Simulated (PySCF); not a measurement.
Isomers of CH4S3. Gas-phase values, no solvent. One relaxed conformer stands for each flexible species; it need not be the lowest. Strings in code marks are SMILES.

Method: PBE-D3(BJ)/def2-TZVP // B3LYP-D3(BJ)/def2-TZVP (PySCF 2.14.0). Excitations are Tamm–Dancoff values on a coarser integration grid. The basis has no diffuse functions, so Rydberg states are missing or too high.

| species | HOMO (eV) | S1 oscillator strength | LUMO (eV) | S1–T1 gap (TDA) (eV) | T1 excitation (TDA) (eV) |
|---|---|---|---|---|---|
| `SC(S)S` | -5.34 | … | -1.91 | … | 3.24 |
| `SCSS` | -5.71 | 0.001 | -1.86 | … | 3.63 |
| `CSSS` (C–S–S–S torsion 83°, S–S–S–H torsion -91°) | -5.83 | 0.025 | -2.11 | 0.76 | 3.41 |

### Question
Complete the blanks.

### Answer

- `SC(S)S`, S1 oscillator strength: 0.000
- `SC(S)S`, S1–T1 gap (TDA) (eV): 0.29
- `SCSS`, S1–T1 gap (TDA) (eV): 0.34
